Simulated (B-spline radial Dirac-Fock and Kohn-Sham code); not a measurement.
# EELS cross sections of the Hs O3 edge

System: the free hassium atom, 1s2 2s2 2p6 3s2 3p6 3d10 4s2 4p6 4d10 4f14 5s2 5p6 5d10 5f14 6s2 6p6 6d6 7s2 (predicted ground configuration). Method: the first Born approximation with generalised oscillator strengths from a Dirac-Hartree-Slater potential (longitudinal and transverse terms; continuum final states only, so no white lines or fine structure). Computed with a radial B-spline solver. The edge is taken at 385.8 eV (orbital energy of the model).

Generalised oscillator strength df/dE of the whole subshell in 10⁻³ per eV, against momentum transfer:

| q (1/a₀) | 15 eV above | 150 eV above | 200 eV above | 300 eV above |
| --- | --- | --- | --- | --- |
| 0.0400 | 2.03 | 1.47 | 1.34 | 1.13 |
| 0.0527 | 2.03 | 1.47 | 1.34 | 1.13 |
| 0.0695 | 2.03 | 1.47 | 1.34 | 1.13 |
| 0.0916 | 2.03 | 1.47 | 1.34 | 1.13 |
| 0.121 | 2.03 | 1.47 | 1.34 | 1.13 |
| 0.159 | 2.03 | 1.47 | 1.34 | 1.13 |
| 0.210 | 2.04 | 1.47 | 1.34 | 1.13 |
| 0.277 | 2.05 | 1.48 | 1.34 | 1.13 |
| 0.365 | 2.06 | 1.48 | 1.34 | 1.14 |
| 0.481 | 2.09 | 1.48 | 1.35 | 1.14 |
| 0.634 | 2.15 | 1.49 | 1.35 | 1.14 |
| 0.836 | 2.24 | 1.51 | 1.36 | 1.15 |
| 1.10 | 2.41 | 1.57 | 1.39 | 1.17 |
| 1.45 | 2.71 | 1.70 | 1.44 | 1.20 |
| 1.91 | 3.20 | 2.02 | 1.57 | 1.25 |
| 2.52 | 3.81 | 2.80 | 1.93 | 1.38 |
| 3.33 | 4.05 | 4.28 | 2.76 | 1.72 |
| 4.39 | 3.13 | 5.81 | 4.01 | 2.46 |
| 5.78 | 1.47 | 5.24 | 4.14 | 3.01 |
| 7.62 | 0.571 | 2.73 | 2.41 | 2.09 |
| 10.0 | 0.148 | 0.827 | 0.812 | 0.802 |
| 13.2 | 0.00676 | 0.0951 | 0.104 | 0.123 |
| 17.5 | 0.00238 | 0.00815 | 0.00913 | 0.0112 |
| 23.0 | 0.000921 | 0.00247 | 0.00273 | 0.00324 |
| 30.3 | 0.000143 | 0.000436 | 0.000483 | 0.000581 |
| 40.0 | 3.40e-05 | 6.80e-05 | 7.46e-05 | 8.80e-05 |

As q goes to zero the values tend to the optical oscillator strength. At 300 eV above the edge the largest value on this grid is at q = 5.78 per a₀; a free electron at rest would take up the loss of 686 eV at q = 7.10 per a₀, where the Bethe ridge forms once the loss is well above the edge energy.
